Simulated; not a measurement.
`FC(F)(F)COB(Cl)Cl` + `CCO` → `CCOB(Cl)Cl` + `OCC(F)(F)F`  (ligand exchange at a B–O bond)

Calculated with an electronic-structure code (gas phase, PBE0-D4/def2-TZVP geometries, no zero-point term in ΔE). CCSD(T)/CBS is the MP2 limit (def2-TZVPP, def2-QZVPP) plus CCSD(T) − MP2 in def2-TZVPP, frozen cores. Functionals use def2-TZVPP. HSE06 is defined as in plane-wave codes. One conformer a species, not always the lowest.

```tsv
level	ΔE (kJ/mol)	difference from CCSD(T)/CBS
PBE-D4	-15.9	1.2
r2SCAN-D4	-17.0	0.1
HSE06-D4	-16.2	0.9
PBE-QIDH	-17.0	0.1
PBE	-16.4	0.7
r2SCAN0	-17.4	-0.3
MP2/def2-SVP	-16.9	0.2
CCSD(T)/def2-TZVPP	-16.0	1.1
HF/CBS(def2)	-17.0	0.1
CCSD/CBS(def2)	-17.1	0.0
CCSD(T)/CBS	-17.1	0
```

Largest T1 diagnostic among the species: 0.012.

Leaving LDA and LC-ωPBE aside and taking each functional with its dispersion term where it has one, the values, not all of them listed here, spread over 1.8 kJ/mol, from B2PLYP to revPBE-D4.

CCSD(T)/CBS has its own doubt, a few kJ/mol and more with outer-core shells, so smaller differences from it don't rank the levels.

Wall times of runs on species here: PBE0-D4/def2-TZVP vibrational analysis (3 runs), 39 s to 2.2 min each. They ran on 2 to 4 threads of AMD EPYC 7R13 or AMD EPYC 9R45 (where recorded), plus one NVIDIA H100 GPU for one of the runs. Some shared hosts and GPUs; development build.
